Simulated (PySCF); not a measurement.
Geometry (Å), X unknown:
```json
{"atom": "X1", "x": "0.01", "y": "-0.01", "z": "-2.68"}
{"atom": "N2", "x": "0.03", "y": "0.00", "z": "-0.24"}
{"atom": "C3", "x": "0.02", "y": "-0.01", "z": "0.91"}
{"atom": "C4", "x": "0.01", "y": "-0.01", "z": "2.36"}
{"atom": "H5", "x": "-1.02", "y": "-0.07", "z": "2.72"}
{"atom": "H6", "x": "0.48", "y": "0.91", "z": "2.74"}
{"atom": "H7", "x": "0.57", "y": "-0.88", "z": "2.73"}
{"atom": "H8", "x": "1.74", "y": "0.00", "z": "-2.85"}
{"atom": "H9", "x": "-0.86", "y": "1.49", "z": "-2.84"}
{"atom": "H10", "x": "-0.85", "y": "-1.51", "z": "-2.83"}
```

Total charge 0, multiplicity 1, PBE0-D3(BJ)/def2-SVP geometry.

GIAO shieldings of the other atoms, PBE0, x2c-TZVPall-2c with free s on X and pcSseg-1 elsewhere, two-component X2C with screened spin–orbit coupling, gas phase (PySCF).

```csv
atoms,spin-free (ppm),with spin–orbit (ppm)
N2,4.0,11.6
C3,59.7,60.2
C4,182.8,183.3
H5/H6/H7,29.21,29.21
H8/H9/H10,26.22,23.95
```

The difference holds spin–orbit coupling.

Task: What is X, and roughly what is its own shielding with spin–orbit coupling?

Result: X is indium (In); σ = 3730 ppm at X1. The compound is `[H][In]([H])([H])<-[N]#CC`, C2H6InN.

Timing: of two timed runs behind this (inputs of 10 atoms), the shorter needed 21 s of wall time and the longer 61 s, on one thread of AMD EPYC 7R13. The hosts were shared with other jobs.
